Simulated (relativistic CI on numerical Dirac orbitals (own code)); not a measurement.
# Energy levels of No⁵⁺

Calculated at this level of theory: Dirac-Coulomb-Breit CI, orbitals from a KLI potential per configuration, model QED (radiative potential, 1s self-energy scaled to tabulated hydrogen-like ionisation energies), valence Slater integrals scaled by 0.85, P86 correlation energy added to each configuration (own radial code, finite nucleus).

Configuration list (outside the closed core [Xe] 4f14 5d10): 5f11.6s2.6p6, 5f13.6s2.6p4, 5f12.6s2.6p5, 5f11.6s2.6p5.6d, 5f10.6s2.6p6.6d, 5f10.6s2.6p6.7s, 5f10.6s2.6p6.5g, 5f11.6s2.6p5.6f, 5f10.6s2.6p6.7p, 5f11.6s.6p6.6d, 5f13.6p6, 5f13.6s.6p5, 5f9.6s2.6p6.7s2, 5f12.6s.6p5.7s. Levels of other configurations are missing.

The lowest level is 5f11.6s2.6p6 4I°_15/2, with 88 % of that term; Hund's rules for 5f11.6s2.6p6 give 4I° with J = 15/2, in agreement.

```tsv
No.	Configuration	Term	J	E (cm⁻¹)	%	Next component (%)	Lifetime (s)
1	5f11.6s2.6p6	4I°	15/2	0.0	88	12 2K°	
2	5f11.6s2.6p6	2G°	9/2	9929.6	42	36 4F°	
3	5f11.6s2.6p6	2H°	11/2	12254.0	55	26 4G°	5.59e+01
4	5f11.6s2.6p6	2P°	3/2	14653.2	37	30 2D°	
5	5f11.6s2.6p6	4I°	13/2	16927.4	96	3 2K°	6.04e-03
6	5f11.6s2.6p6	2D°	5/2	24537.6	52	32 4F°	4.23e-01
7	5f11.6s2.6p6	2H°	9/2	25361.5	34	33 4F°	1.05e-02
8	5f11.6s2.6p6	4G°	11/2	28154.3	48	44 4I°	1.16e-02
9	5f11.6s2.6p6	4F°	7/2	28449.1	79	10 2F°	1.15e-02
10	5f11.6s2.6p6	4S°	3/2	29666.1	47	26 4F°	1.16e-02
11	5f11.6s2.6p6	2G°	7/2	30798.0	38	28 4G°	1.99e-02
12	5f11.6s2.6p6	2K°	15/2	32867.5	74	15 2L°	7.49e-03
13	5f11.6s2.6p6	4G°	9/2	34336.5	63	18 4F°	7.45e-03
14	5f11.6s2.6p6	2D°	5/2	37877.9	44	25 4D°	1.48e-02
15	5f11.6s2.6p6	2P°	1/2	38024.0	84	14 4D°	1.02e-02
16	5f11.6s2.6p6	2H°	11/2	40237.9	50	37 4I°	3.52e-03
17	5f11.6s2.6p6	2K°	13/2	40669.1	50	49 2I°	2.97e-02
18	5f11.6s2.6p6	4F°	3/2	42404.1	29	26 4D°	6.94e-03
19	5f11.6s2.6p6	4G°	5/2	43643.7	45	22 2F°	1.09e-02
20	5f11.6s2.6p6	2I°	11/2	44174.5	54	32 2H°	9.68e-03
21	5f11.6s2.6p6	4I°	9/2	44224.3	43	24 4G°	4.25e-03
22	5f11.6s2.6p6	4D°	7/2	44313.0	73	11 2G°	1.37e-02
23	5f11.6s2.6p6	2L°	17/2	46290.9	100		1.00e-01
24	5f11.6s2.6p6	2G°	7/2	51833.8	45	44 4G°	5.98e-03
25	5f11.6s2.6p6	2D°	5/2	52203.2	43	33 4F°	3.88e-03
26	5f11.6s2.6p6	2H°	9/2	53604.5	79	20 2G°	1.74e-02
27	5f11.6s2.6p6	4D°	3/2	53865.9	28	26 2P°	4.18e-03
28	5f11.6s2.6p6	2I°	13/2	56098.9	50	47 2K°	5.86e-03
29	5f11.6s2.6p6	2D°	3/2	60801.4	40	23 4D°	4.42e-03
30	5f11.6s2.6p6	2L°	15/2	63014.7	85	14 2K°	5.62e-03
31	5f11.6s2.6p6	4D°	5/2	63475.6	45	25 2D°	3.54e-03
32	5f11.6s2.6p6	4D°	1/2	64123.7	85	14 2P°	5.01e-03
33	5f11.6s2.6p6	2H°	9/2	64212.2	48	23 2G°	2.40e-03
34	5f11.6s2.6p6	2F°	7/2	65159.3	45	21 2G°	2.14e-03
35	5f11.6s2.6p6	2H°	11/2	65871.3	55	40 2I°	5.39e-03
36	5f11.6s2.6p6	2G°	7/2	67993.6	69	29 2F°	9.79e-03
37	5f11.6s2.6p6	2D°	3/2	80146.7	59	21 4D°	2.20e-03
38	5f11.6s2.6p6	2F°	5/2	80257.3	74	15 2D°	5.27e-03
39	5f11.6s2.6p6	2G°	9/2	80520.6	82	14 2H°	4.49e-03
40	5f11.6s2.6p6	2F°	5/2	97886.2	84	6 4G°	1.41e-03
41	5f12.6s2.6p5	4I°	15/2	103566.1	98	2 2K°	3.24e-03
42	5f12.6s2.6p5	4H°	13/2	104058.5	71	17 2I°	9.58e-04
43	5f11.6s2.6p6	2F°	7/2	104804.3	87	7 2G°	2.21e-03
44	5f12.6s2.6p5	2G°	9/2	105995.4	53	24 4F°	2.16e-03
45	5f12.6s2.6p5	4G°	11/2	106685.0	47	38 2H°	8.92e-04
46	5f12.6s2.6p5	4G°	11/2	107204.5	54	41 2H°	1.91e-03
47	5f12.6s2.6p5	2D°	5/2	109603.6	47	32 2F°	1.33e-03
48	5f12.6s2.6p5	2F°	7/2	114886.7	31	26 4D°	7.93e-04
49	5f12.6s2.6p5	2P°	1/2	118242.6	51	28 4D°	1.01e-03
50	5f12.6s2.6p5	2G°	9/2	119923.5	59	16 4G°	1.21e-03
51	5f12.6s2.6p5	4H°	11/2	120528.8	52	18 4I°	1.11e-03
52	5f12.6s2.6p5	2F°	7/2	120966.3	59	16 4G°	1.46e-03
53	5f12.6s2.6p5	4G°	9/2	121976.4	52	22 2H°	9.30e-04
54	5f12.6s2.6p5	2D°	3/2	123785.3	27	26 2P°	1.08e-03
55	5f12.6s2.6p5	4I°	13/2	125825.9	62	35 2I°	1.33e-03
56	5f12.6s2.6p5	2D°	3/2	127582.4	46	44 4D°	1.21e-03
57	5f12.6s2.6p5	2D°	5/2	127667.4	41	26 4F°	1.31e-03
58	5f12.6s2.6p5	4H°	9/2	127831.5	31	27 4F°	1.22e-03
59	5f12.6s2.6p5	2G°	7/2	128637.0	46	27 4G°	1.10e-03
60	5f12.6s2.6p5	4D°	7/2	129213.0	26	17 2G°	9.36e-04
61	5f12.6s2.6p5	4D°	5/2	129926.0	49	23 2F°	9.83e-04
62	5f12.6s2.6p5	4G°	9/2	131401.5	35	29 2G°	9.81e-04
63	5f12.6s2.6p5	2F°	5/2	132004.9	37	25 2D°	1.14e-03
64	5f12.6s2.6p5	2H°	11/2	133224.3	58	19 2I°	8.12e-04
65	5f12.6s2.6p5	2S°	1/2	134846.5	45	36 4D°	1.16e-03
66	5f12.6s2.6p5	4F°	7/2	137262.2	31	28 4D°	1.05e-03
67	5f12.6s2.6p5	4S°	3/2	140485.6	48	14 4D°	9.25e-04
68	5f12.6s2.6p5	2I°	11/2	140799.2	65	28 2H°	1.10e-03
69	5f12.6s2.6p5	4G°	7/2	140819.6	37	35 2G°	9.86e-04
70	5f12.6s2.6p5	2I°	13/2	141422.8	68	21 2K°	7.52e-04
```

Energies count from the lowest computed level; ° marks odd parity; lifetimes are radiative, by E1, M1, E2 decay to levels of this space only; some are left blank where a channel outside the calculation adds to the decay or the decay crosses a small, uncertain gap.

The mean weight of the leading LS term, summed over parents, in these 70 levels is 55 %, and that of the leading jj configuration (from the same eigenvectors) 85 %, so jj coupling describes them better and the LS labels are nominal.

At this charge configurations can still be misplaced by up to about 7 % of their energy. Levels and lines within the n = 5 or 6 shells can be off by up to 10 % or somewhat more, and those that change n by about 2 %, since core polarisation is missing. Levels that differ in their count of f electrons can be misplaced by several ten thousand cm⁻¹, since the correlation energy of f electrons is missing or only estimated; rates across such gaps can be off by orders of magnitude.

LS names give the leading component of a level, which can be under half, so a name can repeat, a term be missing and a line seem to break the LS rules.

Run time: the calculation behind this needed 30 s on one thread (processor not recorded).
